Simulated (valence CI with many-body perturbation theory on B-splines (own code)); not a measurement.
Level structure of Og¹⁵⁺

Method: valence CI with perturbative core correlation (CI+MBPT): three valence electrons over a frozen Dirac-Fock core [Rn] 5f14, a basis of 7 s, 7 p, 8 d, 6 f, 4 g, 1 h functions for each j, with the one-electron correlation potential Σ1, the two-electron term Σ2, the three-electron term Σ3, Breit, model QED; selected CI, second order for the rest, scaled by the run's own slope (own B-spline code, finite nucleus).

No measured levels were compared; by estimate terms of the open shell hold to 2 to 4 % of their energy, and close levels can change places. Excitations out of the core, of the other parity, are not computed and may begin above about 51.8 eV (a cautious bound); beyond it only levels of the ground parity were kept, without lifetimes. The start configuration was taken from a lighter ion of the sequence.

Levels 1 to 45 of 80, with energies above the lowest level, (6d3/2^3) J=3/2. "Leading %" is the weight of the configuration and term that name the level; weights of strongly mixed levels are sums over their largest components and can fall short. In the jj column 3d3/2^4 stands for four electrons in 3d with j = 3/2. Lifetimes count E1, E2, E3, M1 and M2 decay at the calculated energies, and are blank where another channel may lead or the interval is too uncertain; long ones can be off by a factor of two.

| No. | Configuration | Term | J | E (cm⁻¹) | Leading % | g | Lifetime | Leading jj |
| --- | --- | --- | --- | --- | --- | --- | --- | --- |
| 1 | 6d3 | 4F | 3/2 | 0 | 46 | 0.720 |  | 6d3/2^3 (98 %) |
| 2 | 6d3 | 4F | 5/2 | 65739 | 83 | 1.059 | 146 μs | 6d3/2^2 6d5/2 (99 %) |
| 3 | 6d3 | 4P | 3/2 | 72314 | 38 | 1.186 | 185 μs | 6d3/2^2 6d5/2 (98 %) |
| 4 | 6d3 | 2G | 7/2 | 78401 | 49 | 1.050 | 20.9 ms | 6d3/2^2 6d5/2 (97 %) |
| 5 | 6d3 | 4P | 1/2 | 78455 | 57 | 1.812 | 474 μs | 6d3/2^2 6d5/2 (99 %) |
| 6 | 6d3 | 2H | 9/2 | 79143 | 46 | 1.044 |  | 6d3/2^2 6d5/2 (99 %) |
| 7 | 6d3 | 2D | 5/2 | 105730 | 42 | 1.258 | 1.13 ms | 6d3/2^2 6d5/2 (95 %) |
| 8 | 6d3 | 4F | 7/2 | 142730 | 65 | 1.123 | 78.0 μs | 6d3/2 6d5/2^2 (98 %) |
| 9 | 6d3 | 4F | 9/2 | 148730 | 51 | 1.141 | 135 μs | 6d3/2 6d5/2^2 (98 %) |
| 10 | 6d3 | 4P | 3/2 | 153330 | 41 | 1.129 | 65.9 μs | 6d3/2 6d5/2^2 (99 %) |
| 11 | 6d3 | 2P | 1/2 | 155540 | 57 | 1.522 | 102 μs | 6d3/2 6d5/2^2 (99 %) |
| 12 | 6d3 | 4P | 5/2 | 158620 | 40 | 1.293 | 125 μs | 6d3/2 6d5/2^2 (95 %) |
| 13 | 6d3 | 2H | 11/2 | 160480 | 100 | 1.090 | 325 μs | 6d3/2 6d5/2^2 (100 %) |
| 14 | 6d3 | 2D | 5/2 | 168500 | 47 | 1.099 | 205 μs | 6d3/2 6d5/2^2 (97 %) |
| 15 | 6d3 | 2F | 7/2 | 169680 | 78 | 1.094 | 250 μs | 6d3/2 6d5/2^2 (98 %) |
| 16 | 6d3 | 2D | 3/2 | 192220 | 76 | 0.901 | 118 μs | 6d3/2 6d5/2^2 (94 %) |
| 17 | 6d3 | 2G | 9/2 | 225270 | 50 | 1.167 | 64.8 μs | 6d5/2^3 (98 %) |
| 18 | 6d3 | 2D | 3/2 | 239480 | 46 | 1.126 | 62.5 μs | 6d5/2^3 (94 %) |
| 19 | 6d3 | 2D | 5/2 | 252700 | 60 | 1.173 | 49.1 μs | 6d5/2^3 (96 %) |
| 20 | 6d2.7s | 4F | 3/2 | 297770 | 78 | 0.500 | 7.73 μs | 6d3/2^2 7s (98 %) |
| 21 | 6d2.7s | 4F | 5/2 | 305290 | 44 | 1.041 | 4.63 μs | 6d3/2^2 7s (97 %) |
| 22 | 6d2.7s | 4P | 1/2 | 328300 | 59 | 2.207 | 4.32 μs | 6d3/2^2 7s (96 %) |
| 23 | 6d2.7s | 4F | 7/2 | 372070 | 87 | 1.221 | 4.69 μs | 6d3/2 6d5/2 7s (98 %) |
| 24 | 6d2.7s | 4F | 5/2 | 377080 | 53 | 1.111 | 4.66 μs | 6d3/2 6d5/2 7s (98 %) |
| 25 | 6d2.7s | 4P | 3/2 | 384230 | 84 | 1.569 | 4.58 μs | 6d3/2 6d5/2 7s (99 %) |
| 26 | 6d2.7s | 2F | 5/2 | 388900 | 47 | 1.186 | 3.38 μs | 6d3/2 6d5/2 7s (99 %) |
| 27 | 6d2.7s | 2G | 9/2 | 389780 | 63 | 1.192 | 4.17 μs | 6d3/2 6d5/2 7s (96 %) |
| 28 | 6d2.7s | 2P | 3/2 | 396920 | 46 | 1.087 | 3.54 μs | 6d3/2 6d5/2 7s (95 %) |
| 29 | 6d2.7s | 2G | 7/2 | 397330 | 73 | 0.955 | 3.92 μs | 6d3/2 6d5/2 7s (99 %) |
| 30 | 6d2.7s | 2P | 1/2 | 402250 | 72 | 1.194 | 3.18 μs | 6d3/2 6d5/2 7s (96 %) |
| 31 | 6d2.7s | 4F | 9/2 | 454120 | 63 | 1.251 |  | 6d5/2^2 7s (96 %) |
| 32 | 6d2.7s | 2D | 5/2 | 465270 | 51 | 1.345 |  | 6d5/2^2 7s (99 %) |
| 33 | 6d2.7s | 2F | 7/2 | 467790 | 63 | 1.091 |  | 6d5/2^2 7s (98 %) |
| 34 | 6d2.7s | 2P | 3/2 | 475450 | 51 | 1.107 |  | 6d5/2^2 7s (96 %) |
| 35 | 6d2.7s | 2S | 1/2 | 497660 | 70 | 1.935 |  | 6d5/2^2 7s (98 %) |
| 36 | 6d.7s2 | 2D | 3/2 | 625960 | 98 | 0.798 |  | 6d3/2 7s^2 (98 %) |
| 37 | 5g.6d2 | 4I | 9/2 | 687930 | 42 | 0.866 |  | 5g7/2 6d3/2^2 (95 %) |
| 38 | 5g.6d2 | 4K | 11/2 | 690160 | 60 | 0.842 |  | 5g7/2 6d3/2^2 (97 %) |
| 39 | 5g.6d2 | 4H | 9/2 | 697990 | 23 | 1.039 |  | 5g9/2 6d3/2^2 (95 %) |
| 40 | 5g.6d2 | 2D | 3/2 | 699000 | 39 | 0.940 |  | 5g7/2 6d3/2^2 (99 %) |
| 41 | 5g.6d2 | 4H | 7/2 | 699960 | 38 | 0.882 |  | 5g7/2 6d3/2^2 (64 %) |
| 42 | 5g.6d2 | 4F | 5/2 | 703640 | 19 | 1.082 |  | 5g9/2 6d3/2^2 (55 %) |
| 43 | 6d.7s2 | 2D | 5/2 | 704130 | 82 | 1.176 |  | 6d5/2 7s^2 (82 %) |
| 44 | 5g.6d2 | 4K | 13/2 | 704150 | 30 | 1.016 |  | 5g9/2 6d3/2^2 (96 %) |
| 45 | 5g.6d2 | 2F | 7/2 | 704210 | 32 | 1.085 |  | 5g9/2 6d3/2^2 (62 %) |

Where two levels of one J and parity lie close, their mixing, g and order are uncertain.

The ionisation energy to 6d2 3F_2 of the next ion comes out as 274.07 eV. All 80 levels together are meant to be complete up to 418200 cm⁻¹.

Cost: the run behind this took 3.6 min (wall time) on one thread of Arm Neoverse N1. The host was shared with other jobs.
